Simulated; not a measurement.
`Ic1cccs1` and `Clc1cccs1` differ in one element.

PBE0-D4/def2-TZVP geometries, multiplicity 1.

Elements past krypton have def2 core potentials.  Spin–orbit coupling is left out; it splits and shifts lone-pair levels of the heavy atoms by tenths of an eV.

```csv
property,`Ic1cccs1`
LUMO energy (B3LYP/def2-TZVPP) / eV,-1.13
HOMO–LUMO gap (B3LYP/def2-TZVPP) / eV,5.26
"ideal-gas entropy at 298 K and 1 bar (rigid rotor, harmonic PBE0-D4/def2-TZVP) / J/(mol·K)",335
HOMO energy (PBE/def2-TZVPP) / eV,-5.61
HOMO energy (ωB97M-V/def2-TZVPP) / eV,-8.65
HOMO energy (B3LYP/def2-TZVPP) / eV,-6.39
```

Q: Give the same properties after the change, and the shifts. (Best estimate.)

A: Computed: 
| property | `Clc1cccs1` | shift |
| --- | --- | --- |
| LUMO energy (B3LYP/def2-TZVPP) / eV | -0.88 | 0.25 |
| HOMO–LUMO gap (B3LYP/def2-TZVPP) / eV | 5.66 | 0.40 |
| ideal-gas entropy at 298 K and 1 bar (rigid rotor, harmonic PBE0-D4/def2-TZVP) / J/(mol·K) | 314 | -21 |
| HOMO energy (PBE/def2-TZVPP) / eV | -5.71 | -0.10 |
| HOMO energy (ωB97M-V/def2-TZVPP) / eV | -8.84 | -0.19 |
| HOMO energy (B3LYP/def2-TZVPP) / eV | -6.53 | -0.14 |

With PBE0 the HOMO falls by 0.14 eV and the LUMO rises by 0.20 eV, so the gap widens by about 0.34 eV. PBE moves the HOMO by -0.10 eV and ωB97M-V by -0.19 eV.

Positive LUMOs are unbound, so they and the gaps depend on the basis.

B3LYP here is the variant with VWN-RPA as its local correlation; programs differ in this.

Wall-clock times of runs on species here (9 atoms): PBE0-D4/def2-TZVPP single point (2 runs), 3.5 to 4.7 s each on 2 to 4 threads; PBE0-D4/def2-TZVP vibrational analysis (2 runs), 99 s to 2.8 min each on 2 to 4 threads, plus one NVIDIA H100 GPU for one of the runs. The processor was Intel Xeon at 2.8 GHz (where recorded). Some hosts and some GPUs were shared, and the program was a development build.
